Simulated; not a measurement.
A set of 12 reactions (substitution), with CCSD(T)/CBS values in kJ/mol:

```
                                                                                                 reaction     ΔE
                                                            `CBCl` + `N[SiH](O)S` → `CS[SiH](N)O` + `BCl`   69.4
                              `[CH3][Al]([OH])[OH]` + `[NH2][Sn][OH]` → `C[O][Sn][NH2]` + `[OH][AlH][OH]`  101.6
                                               `C=C=C(F)CC` + `[F][Ge][SH]` → `C[S][Ge][F]` + `C=C=C(C)F`   11.5
                                                 `C#[C][AlH][CH3]` + `N=CO` → `C#C/N=C/O` + `[CH3][AlH2]`  121.8
                                  `C=[CH][SnH2][F]` + `[NH2][GeH2][F]` → `C=C[NH][GeH2][F]` + `[F][SnH3]`   34.9
                                                                            `NC#CF` + H₂S → `FC#CS` + NH₃  -27.4
                                                                    `C=C/C=C/C` + H₂S → `C/C=C/S` + `C=C`   38.1
`C[O][Ge]([CH3])([OH])[Cl]` + `[OH][Ti]([OH])([F])[F]` → `C[O][Ti]([OH])([F])[F]` + `C[O][GeH]([OH])[Cl]`   93.1
                                               `[CH3][AlH][CH2]S` + `N=CBO` → `OB/C=N/CS` + `[CH3][AlH2]`   80.2
                                               `CS[Si]Cl` + `Cl[SiH2][SeH]` → `C[Se][SiH2]Cl` + `S[Si]Cl`  -16.3
                                                             `[SiH3]/C=C/Br` + H₂S → `[SiH3]/C=C\S` + HBr   -5.8
                                                                `CCCC(CC)CC` + CH₃NH₂ → `CCCNC` + `CCCCC`   23.8
```

Computed with an electronic-structure code on PBE0-D4/def2-TZVP structures; ΔE is electronic, products minus reactants. CCSD(T)/CBS adds triple-zeta CCSD(T) − MP2 to the extrapolated MP2 energy (def2 sets, frozen cores). This one scheme is used for every species. Double bonds are as drawn, so ΔE can hold a change between cis and trans. DFT in def2-TZVPP. B3LYP here is the variant with VWN-RPA as its local correlation; programs differ in this. Elements past krypton have def2 core potentials. For Br, Ge, Se, Sn, Ti outer-core shells are correlated without core-valence functions, which leaves a few kJ/mol of doubt a bond. Scalar relativity is left out up to krypton. One conformer a species, not always the lowest. Close contacts that the SMILES don't draw, and that count in the energies: S···Al 2.50 Å in `[CH3][AlH][CH2]S`.

Problem. Give the mean, mean absolute and largest difference (level minus CCSD(T)/CBS, kJ/mol) for: r2SCAN-D4, B3LYP-D4, ωB97X-V, PBE, r2SCAN, B3LYP, SCS-MP2/def2-TZVPP, CCSD/def2-TZVPP, CCSD(T)/def2-TZVPP, HF/def2-QZVPP, MP2/def2-QZVPP, SCS-MP2/def2-QZVPP, HF/CBS(def2), CCSD/CBS(def2). (Estimate.)

Solution. The program gave:
| level | mean | mean absolute | largest |
| --- | --- | --- | --- |
| r2SCAN-D4 | -3.3 | 6.1 | -19.6 |
| B3LYP-D4 | -6.0 | 7.5 | -20.9 |
| ωB97X-V | -3.7 | 5.2 | -13.8 |
| PBE | -6.2 | 8.3 | -30.9 |
| r2SCAN | -3.4 | 6.4 | -19.5 |
| B3LYP | -6.0 | 8.6 | -20.1 |
| SCS-MP2/def2-TZVPP | -2.0 | 3.1 | -7.5 |
| CCSD/def2-TZVPP | -0.4 | 3.4 | -5.2 |
| CCSD(T)/def2-TZVPP | -0.8 | 2.3 | -4.6 |
| HF/def2-QZVPP | -5.1 | 10.6 | -27.5 |
| MP2/def2-QZVPP | 0.5 | 1.9 | -5.3 |
| SCS-MP2/def2-QZVPP | -1.5 | 2.1 | -6.7 |
| HF/CBS(def2) | -5.1 | 10.7 | -27.7 |
| CCSD/CBS(def2) | 0.4 | 1.5 | 3.3 |

The largest T1 diagnostic in the set is 0.023, for `[OH][Ti]([OH])([F])[F]` (customary mark 0.02).

CCSD(T)/CBS is a level of theory with its own doubt, and the functionals carry their triple-zeta basis error, so these figures describe this set and don't rank the functionals.

Wall times of runs on species here (2 to 26 atoms): PBE0-D4/def2-TZVPP single point (45 runs), 0.25 to 7.5 s each on 2 to 6 threads, plus one NVIDIA H100 GPU for 4 of the runs; r2SCAN-D4/def2-TZVPP single point (45 runs), 0.45 to 11 s each on 2 to 6 threads, plus one NVIDIA H100 GPU for 4 of the runs; wB97X-V/def2-TZVPP single point (45 runs), 0.45 to 14 s each on 2 to 6 threads, plus one NVIDIA H100 GPU for 4 of the runs; MP2/def2-QZVPP single point (32 runs), 3.6 to 49 s each on 2 to 6 threads, plus one NVIDIA H100 GPU for 4 of the runs; PBE0-D4/def2-TZVP relaxation (45 runs), 0.6 to 78 s each on 2 to 6 threads, plus one NVIDIA H100 GPU for 5 of the runs; PBE0-D4/def2-TZVP vibrational analysis (36 runs), 2.9 s to 3.6 min each on 2 to 4 threads, plus one NVIDIA H100 GPU for one of the runs. They ran on various AMD EPYC, Arm Neoverse and Intel Xeon processors (where recorded). Some hosts and some GPUs were shared, and the program was a development build.
